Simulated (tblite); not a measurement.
Computed with GFN2-xTB (tblite): harmonic, unscaled wavenumbers at the GFN2-xTB geometry, gas phase. Errors from tens to a few hundred cm⁻¹ against measured bands are possible. Modes of hydrogen on phosphorus can be 10 to 20 % off. One conformer each. Open shells enter through the occupations alone, without spin polarisation, and single modes of such species can be off by tens of per cent. Thermal functions are those of the rigid rotor and harmonic oscillator, without mixing of conformers.

Question: Order these by their zero-point energy, highest first (kcal/mol).
A. `c1cc(cc(c1)F)[CH2]` [radical]
B. `CCc1ccccn1`
C. `N#[N+]O`
D. `C=C(C)[C@@H](C)[C@H]1[C@H](F)[C@@H]1F`
E. `CO[C@@H]1CPCC[C@@H]1F`
F. `C1=CCC[C@@H]([C]=[N-])C1` [radical]

Answer: D (112.8), E (107.4), B (88.7), F (85.0), A (64.9), C (12.7).

```json
{"SMILES": "C=C(C)[C@@H](C)[C@H]1[C@H](F)[C@@H]1F", "atoms": "22", "mass (u)": "146.09", "symmetry number": "1", "modes under 300 cm⁻¹": "9", "ZPE (kcal/mol)": "112.8", "S translation (cal/(mol K))": "40.9", "S rotation": "30.0", "S vibration": "34.9", "S spin": "0.0", "S": "105.8", "Cp": "42.9"}
{"SMILES": "CO[C@@H]1CPCC[C@@H]1F", "atoms": "21", "mass (u)": "150.06", "symmetry number": "1", "modes under 300 cm⁻¹": "6", "ZPE (kcal/mol)": "107.4", "S translation (cal/(mol K))": "41.0", "S rotation": "29.5", "S vibration": "25.4", "S spin": "0.0", "S": "95.8", "Cp": "38.9"}
{"SMILES": "CCc1ccccn1", "atoms": "17", "mass (u)": "107.07", "symmetry number": "1", "modes under 300 cm⁻¹": "4", "ZPE (kcal/mol)": "88.7", "S translation (cal/(mol K))": "39.9", "S rotation": "27.9", "S vibration": "18.2", "S spin": "0.0", "S": "86.1", "Cp": "29.8"}
{"SMILES": "[N-]=[C][C@H]1CC=CCC1", "atoms": "17", "mass (u)": "107.07", "symmetry number": "1", "modes under 300 cm⁻¹": "5", "ZPE (kcal/mol)": "85.0", "S translation (cal/(mol K))": "39.9", "S rotation": "28.1", "S vibration": "19.5", "S spin": "1.4", "S": "89.0", "Cp": "32.2"}
{"SMILES": "[CH2]c1cccc(F)c1", "atoms": "14", "mass (u)": "109.05", "symmetry number": "1", "modes under 300 cm⁻¹": "3", "ZPE (kcal/mol)": "64.9", "S translation (cal/(mol K))": "40.0", "S rotation": "28.0", "S vibration": "12.4", "S spin": "1.4", "S": "81.8", "Cp": "28.7"}
{"SMILES": "N#[N+]O", "atoms": "4", "mass (u)": "45.01", "symmetry number": "1", "modes under 300 cm⁻¹": "0", "ZPE (kcal/mol)": "12.7", "S translation (cal/(mol K))": "37.4", "S rotation": "18.6", "S vibration": "1.4", "S spin": "0.0", "S": "57.4", "Cp": "11.0"}
```

Entropies and Cp are for 298.15 K and 1 bar.

Run times: 4 of the runs behind this (GFN2-xTB harmonic vibrations; inputs of 14 to 22 atoms) needed 0.73 to 1.5 s of wall time each, on one thread of various Arm Neoverse and Intel Xeon processors. The hosts were shared, so the times are rough.
